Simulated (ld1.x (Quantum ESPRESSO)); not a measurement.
**PBE TM dataset for cobalt, scalar-relativistic all-electron reference.**

ld1.x (Quantum ESPRESSO) 7.5 was run on this input:

```
&input
   title='Co', zed=27., rel=1, dft='PBE', iswitch=3,
   config='[Ar] 3d7 4s1.5 4p0.5',
   nld=3, rlderiv=1.25, eminld=-10.0, emaxld=5.0, deld=0.04
 /
 &inputp
   pseudotype=2, tm=.true., lloc=2,
   nlcc=.false.,
   file_pseudopw='Co.UPF', file_wfcaegen='ae.wfc', file_wfcncgen='nc.wfc', file_beta='beta', file_chi='chi'
 /
3
3S  1  0   2.00   0.00  0.70  0.70  0.0
3P  2  1   6.00   0.00  1.15  1.15  0.0
3D  3  2   7.00   0.00  0.80  0.80  0.0
 &test
   configts(1)='3s2 3p6 3d7 4s1.5 4p0.5'
 /
```

Command:

```bash
ld1.x < Co.in > Co.out
```

The program printed (shortened: banner, matrices, multipoles, cross overlaps and the repeated all-electron block are left out):

```
[... start of the log left out ...]
     Message from routine run_pseudo:
     Warning: convergence not achieved
     Computing logarithmic derivative in   1.24974
     Computing the partial wave expansion
     R is outside the sphere for l=    0 j= 0.00
     R is outside the sphere for l=    1 j= 0.00
       no projector for channel:   2

     ---------------------- Testing the pseudopotential ----------------------

     Co
     scalar relativistic calculation

     atomic number is 27.00   valence charge is 17.00
     dft =PBE   lsd =0 sic =0 latt =0  beta=0.20 tr2=1.0E-14
     mesh =1193 r(mesh) =  99.89935 xmin = -7.00 dx = 0.01250

     n l     nl             e AE (Ry)        e PS (Ry)    De AE-PS (Ry)
     1 0     3S   1( 2.00)       -7.59837       -5.61031       -1.98806  !
     2 1     3P   1( 6.00)       -4.89620       -2.93357       -1.96263  !
     3 2     3D   1( 7.00)       -0.67297       -0.00000       -0.67297  !
     2 0     4S   1( 1.50)       -0.44746       -0.00000       -0.44746  !
     3 1     4P   1( 0.50)       -0.12741       -0.00000       -0.12741  !

     eps = 5.7E-02  iter =201

     Etot =   -2786.137909 Ry,   -1393.068954 Ha,  -37907.337383 eV
     Etotps =  -282.367229 Ry,    -141.183614 Ha,   -3841.801863 eV

     Ekin =     158.907861 Ry,      79.453931 Ha,    2162.051595 eV
     Encl =    -722.989373 Ry,    -361.494687 Ha,   -9836.771540 eV
     Ehrt =     262.778191 Ry,     131.389096 Ha,    3575.279432 eV
     Ecxc =     -30.473265 Ry,     -15.236633 Ha,    -414.609898 eV
     Epseu=      49.409357 Ry,      24.704678 Ha,     672.248549 eV

     ---------------------- End of pseudopotential test ----------------------
```

The run took about 2.4 s on one core of a shared server CPU.
